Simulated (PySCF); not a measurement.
Level of theory: PBE-D3(BJ)/def2-TZVP // r2SCAN-D4/def2-SVP (PySCF 2.14.0). Gas-phase values, no solvent. One relaxed conformer stands for a flexible species; it need not be the lowest. 

Reference species: [Hf(CH3)(Br)3] (neutral, multiplicity 1).

```yaml
HOMO–LUMO gap: 4.42 eV
HOMO: -7.25 eV
LUMO: -2.83 eV
coordination_number: 4
```

Changed species: [Hf(CH3)2(Br)2] (2 of 4 CH3 replaced by Br; the reference has 3 of 4 CH3 replaced by Br).

Q: What does the change do to the HOMO–LUMO gap, HOMO, LUMO and coordination number?

A: the HOMO–LUMO gap drops by 0.07 eV, to 4.35 eV; the HOMO rises by 0.43 eV, to -6.82 eV; the LUMO goes up by 0.36 eV, to -2.47 eV; the coordination number stays essentially unchanged.
